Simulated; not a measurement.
Input (CCSD(T,core; 1s of Na to Cl frozen)/cc-pwCVTZ):

Input:
```yaml
crystal:
  periodic: [false, false, false]
  atoms:
    - {symbol: O, position_ang: [1.28596004, -0.09783651, -0.16363016]}
    - {symbol: S, position_ang: [-0.17656246, 0.01343296, 0.02246644]}
    - {symbol: F, position_ang: [-0.28649143, 1.89015734, -0.05178868]}
    - {symbol: F, position_ang: [-0.54269534, -1.82707238, 0.15729737]}
basis:
  gaussian:
    orbitals: cc-pwCVTZ.json
total_charge: -1
magnetization: {spin_polarized: true, initial_magnetization: 1}
correlation: {method: ccsd_t, frozen_orbitals: {F: 0, O: 0, S: 1}}
```

From its output:

```
mean field: 0.72 GiB planned
mean field evaluation 1: about -18265.8324 eV, gradient 2.6e1 eV
mean field evaluation 2: about -18265.8631 eV, gradient 2.6e1 eV
mean field evaluation 4: about -18268.7262 eV, gradient 3.5e0 eV
mean field evaluation 8: about -18268.8192 eV, gradient 4.5e-1 eV
mean field evaluation 16: about -18268.8261 eV, gradient 2.0e-6 eV
mean field evaluation 32: about -18265.8203 eV, gradient 4.1e-1 eV
mean field evaluation 64: about -18265.7752 eV, gradient 1.6e0 eV
mean field -18268.82608086 eV, -671.3669754164 hartree, gradient 2.0e-6 eV, S^2 0.783813; 1 other end points of the search recorded, 0 dependent functions left out
determinant -18268.82608086 eV, -671.3669754164 hartree, with singles and doubles -18306.44226437 eV, -672.7493446634 hartree
determinant -18265.82395384 eV, -671.2566492834 hartree, with singles and doubles -18302.74344479 eV, -672.6134155510 hartree
1 core orbitals not correlated
reference -18268.82608086 eV, -671.3669754164 hartree; 21, 20 occupied and 166, 167 virtual orbitals, 1152 factors
Unfinished report: …
Error: with its amplitudes the run needs 2.73 GiB of memory by its plan, which may be too low or too high, and 2.50 GiB are given
```

The program stopped with an error.
